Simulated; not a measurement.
Born–Oppenheimer molecular dynamics of BCl$_{3}$H$_{5}$NO (11 atoms, charge 0, multiplicity 1). It starts at the highest image of a converged band. Of that band: The profile has 2 maxima (images 1, 3) with wells between them (image 2): this band takes more than one step, which may be the mechanism or a detour left from its start path. A vibrational analysis at the climbing image gives one clearly imaginary mode, 1108i cm⁻¹: a first-order saddle point.

Theory: RHF/def2-SVP.

```yaml
ensemble: NVE (velocity Verlet)
time_step: 0.5 fs
steps_asked: 200
starting_velocities_drawn_for: 100 K
seed: 4984
```

First frame:

```xyz
11
Properties=species:S:1:pos:R:3
B 0.167 -1.299 -0.750
Cl 1.908 -1.133 -0.062
Cl 0.144 -2.238 -2.324
Cl -0.977 -1.975 0.547
H -0.271 0.761 -0.061
O -0.321 0.093 -1.028
H 0.753 1.144 1.444
N -0.196 1.271 1.126
H 0.044 0.446 -1.829
H -0.462 2.236 1.234
H -0.789 0.694 1.704
```

Question: What does the run give?

Answer: The run went to its last step.

```json
{
  "steps done": "200",
  "time covered": "100 fs",
  "mean temperature over the second half": "86 K",
  "spread of the potential energy over the second half": "1.3 meV per atom",
  "mean potential energy of the second half above the start": "1.5 meV per atom"
}
```

The conserved energy stayed within 0.065 meV per atom of its start (net change 0.015 meV per atom), so the integration is sound. A run of 0.1 ps of so small a system gives no equilibrium averages. The orbitals stay closed-shell, which can raise the energy where a bond breaks towards radicals; this wasn't checked here.

Question: What happens to the structure?

Answer: Between its relaxed ends the band would form Cl2–H7, H5–N8 and break B1–Cl2, H5–O6, H7–N8. These pairs go: Cl2–H7 2.96 → 3.33 Å, H5–N8 1.29 → 1.68 Å, B1–Cl2 1.88 → 1.86 Å, H5–O6 1.18 → 1.03 Å, H7–N8 1.01 → 1.01 Å. In the last frame they stand as before the step (other bonds may differ from the relaxed reactants and products). It ends as BCl3H2O + H3N. Pairs count as bonded within 1.25 times the sum of covalent radii (0.12 Å more for H–H). The details hang on the random start.

Question: How do temperature and energy run in time?

Answer: 
| time (fs) | T (K) | potential energy less start (eV) | conserved less start (meV/atom) |
| --- | --- | --- | --- |
| 0 | 100 | 0.000 | 0.00 |
| 8 | 100 | 0.000 | 0.01 |
| 16 | 79 | 0.025 | 0.03 |
| 24 | 62 | 0.045 | 0.04 |
| 32 | 56 | 0.051 | 0.05 |
| 40 | 93 | 0.009 | 0.00 |
| 48 | 100 | 0.000 | 0.02 |
| 56 | 116 | -0.019 | -0.01 |
| 64 | 92 | 0.009 | 0.03 |
| 72 | 78 | 0.026 | 0.03 |
| 80 | 64 | 0.042 | 0.04 |
| 88 | 79 | 0.024 | 0.03 |
| 96 | 101 | -0.001 | -0.01 |

Time of the run: 5.8 min on 2 threads of AMD EPYC 7B13 (Zen 3), with other jobs on the host, peak memory 0.31 GiB.
